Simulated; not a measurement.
Reactions of CH₇BSn, SMILES `B[CH2][SnH3]`.

Isolated molecules relaxed with PBE0-D4/def2-TZVP; ΔE leaves out vibrations. CBS: MP2 limit from def2 TZ/QZ plus the TZ coupled-cluster correction, frozen cores. This one scheme is used for every species. def2 core potentials past Kr. For Ge, I, Sn outer-core shells are correlated without core-valence functions, which leaves a few kJ/mol of doubt a bond. Scalar relativity is left out up to krypton. Each species was taken in one conformer, which may not be the lowest.

```
                                                                               reaction  HF/CBS(def2) (kJ/mol)  CCSD(T)/CBS(def2) (kJ/mol)
                                `B[CH2][SnH3]` + `C#CCBCC` → `BCBCC#C` + `C[CH2][SnH3]`                     87                          22
                            `B[CH2][SnH3]` + `FC=C(F)F` → `B[CH2][SnH2][F]` + `C=C(F)F`                   -183                        -181
                          `B[CH2][SnH3]` + `C=C[SiH3]` → `B/C=C/[SiH3]` + `[CH3][SnH3]`                     -1                          15
                               `B[CH2][SnH3]` + `B[SiH2]F` → `F[SiH2][BH][SnH3]` + `BC`                      3                          12
`B[CH2][SnH3]` + `N[SiH](O)[Si](N)(Cl)Cl` → `ClB[CH2][SnH3]` + `N[Si@H](Cl)[Si@@H](N)O`                      2                           5
                        `B[CH2][SnH3]` + `C=C[SiH2]CN` → `B[SiH2]CN` + `C=C[CH2][SnH3]`                     77                          90
                  `B[CH2][SnH3]` + `[CH3][GeH2][I]` → `[SnH3][I]` + `B[CH2][GeH2][CH3]`                    -22                         -17
                `B[CH2][SnH3]` + `F[CH2][SnH2][F]` → `F[CH2][SnH3]` + `B[CH2][SnH2][F]`                     -2                           1
```

Largest T1 diagnostic: 0.016, for `BCBCC#C`.

Wall times of runs on species here (5 to 15 atoms): PBE0-D4/def2-TZVP relaxation (24 runs), 4.8 s to 3.5 min each on 2 to 4 threads, plus one NVIDIA H100 GPU for 2 of the runs; PBE0-D4/def2-TZVP vibrational analysis (18 runs), 27 s to 13 min each on 2 to 4 threads. They ran on various AMD EPYC, Arm Neoverse and Intel Xeon processors (where recorded). Some hosts and some GPUs were shared, so the times are rough. The program was a development build.
